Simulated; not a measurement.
Values are calculated unless marked as measured or tabulated.
The protactinium ion Pa2+ inside a hard spherical wall (all orbitals vanish at R), configuration held at [Rn] 5f2 6d1 and not refilled when levels cross. Code: a radial shooting solver on a logarithmic mesh with Libxc functionals. Model: scalar-relativistic Kohn-Sham, r2SCAN, spin-unpolarised, spherical densities, finite nucleus; meta-GGA in the generalised Kohn-Sham scheme; Fermi nuclear charge, rms radius 5.6995 fm. Eigenvalues in eV, with the zero of energy where the potential of the charges vanishes at infinity; a dash marks a level that is unbound or too diffuse for the functional's potential to be trusted. A positive occupied level is held by the wall or, in an anion where self-interaction has pushed it up, behind a barrier. The pressure on the wall is -dE/dV.

R (bohr)  E (hartree)  kinetic (hartree)    e(6s)    e(6p)    e(5f)  e(7s, empty)    e(6d)  e(7p, empty)  pressure (GPa)
free      -27193.1313          31801.248  -59.449  -35.832  -14.590       -13.937  -13.625        -9.376               0
15        -27193.1313          31801.248  -59.449  -35.832  -14.590       -13.937  -13.625        -9.376        < 0.0001
12        -27193.1313          31801.248  -59.449  -35.832  -14.590       -13.936  -13.625        -9.371        < 0.0001
10        -27193.1312          31801.248  -59.448  -35.831  -14.588       -13.933  -13.623        -9.329        0.000821
7         -27193.1290          31801.268  -59.347  -35.740  -14.489       -13.645  -13.499        -8.286           0.161
6         -27193.1214          31801.319  -59.135  -35.551  -14.273       -12.905  -13.186        -6.483           0.934
4         -27192.8926          31802.733  -56.565  -33.064  -11.320        -1.833   -8.324        12.257            64.0
3         -27191.3581          31811.048  -48.477  -23.330   -1.650        33.620    8.339        59.568             990
2.5       -27187.6984          31827.976  -35.379   -6.005   12.372        87.344   35.089        124.58            4710
2         -27174.5924          31881.547    2.682   44.286   45.415        219.48   105.07        276.25           28100

Run times: 10 timed runs behind this took 0.13 to 0.17 s of wall time each (median 0.16 s), on one thread (processor not recorded).
